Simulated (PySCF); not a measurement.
Series: inverted singlet-triplet and singlet-fission chromophores. Isolated molecules, 0 K electronic values unless said otherwise. Each species was relaxed from one start; no search for lower structures was made at this level. Strings in code marks are SMILES.

The S1 excitation (TDA) from two functionals at the same geometries (PBE-D3(BJ)/def2-SVP), both in PySCF: PBE-D3(BJ)/def2-SVP and B3LYP-D3(BJ)/def2-SVP. B3LYP has the VWN-RPA correlation part, as in Gaussian. Excitations are Tamm–Dancoff values on a coarser integration grid. The basis has no diffuse functions, so Rydberg states are missing or too high.

| species | PBE-D3(BJ)/def2-SVP (eV) | B3LYP-D3(BJ)/def2-SVP (eV) |
|---|---|---|
| pentalene `C1=CC2=CC=CC2=C1` | 1.44 | 1.57 |
| azulene `c1ccc2cccc-2cc1` | 2.37 | 2.45 |
| calicene `C1=CC(=C2C=C2)C=C1` | 2.12 | 3.09 |
| sesquifulvalene `C1=CC=CC(=C2C=CC=C2)C=C1` | 1.54 | 2.26 |

Over these rows, drawn at random from the members with no instability flagged (it was tested for open shells, ions and some series alone), PBE minus B3LYP-D3(BJ): mean -0.47 eV, from -0.97 eV to -0.08 eV.
